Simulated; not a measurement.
PBE against PBE0 for SbBr3. Each level is taken at its own relaxed geometries (where no basis is named, def2-TZVP with def2 ECPs; DFT functionals carry a dispersion term only where D3 is named).

The structure compared is the lowest at PBE0 among those that both levels reach and that pass the checks made (modes over 15 cm⁻¹, clear bonding, no singlet with degenerate open orbitals and, where defined, T1 under 0.022 for singlets or 0.03 for open shells and <S²> within 0.1 of the pure value). Its geometry at PBE0:

```xyz
4

Sb     0.0088    -0.0095     0.9040
Br     0.5078    -2.1255    -0.3288
Br     1.5852     1.5099    -0.3010
Br    -2.1018     0.6250    -0.2742
```
Charge 0, spin multiplicity 1.

```csv
quantity,PBE,r2SCAN,B3LYP (VWN5),PBE0,PBE − PBE0
mean Br–Sb bond of the singlet (Å),2.531,2.508,2.531,2.499,+0.032
highest mode of the singlet (cm⁻¹),242,253,244,258,-16
harmonic zero-point energy of the singlet (kcal/mol),1.35,1.42,1.37,1.44,-0.09
```

Singlets are unrestricted at PBE, r2SCAN, B3LYP (VWN5), PBE0. Only some starts were tried; other isomers or loose complexes may lie lower. Multiplicity 3 is left out (borderline bonding at PBE0). Multiplicity 5 is left out (borderline bonding at PBE0). Modes are matched by rank, not by symmetry. 

PBE0 is itself an approximate functional, so these are differences between two approximations. Differences are taken before rounding.
Spin–orbit coupling is left out, which matters for heavy atoms.
Bonds are judged by distance (1.2 times the sum of covalent radii, 1.32 for bridging hydrogen, 1.5 where pieces are held stiffly; atoms across a flat four-ring of two O, N, S or halogen bridges, and doubly bridged s-block atoms, are not joined).
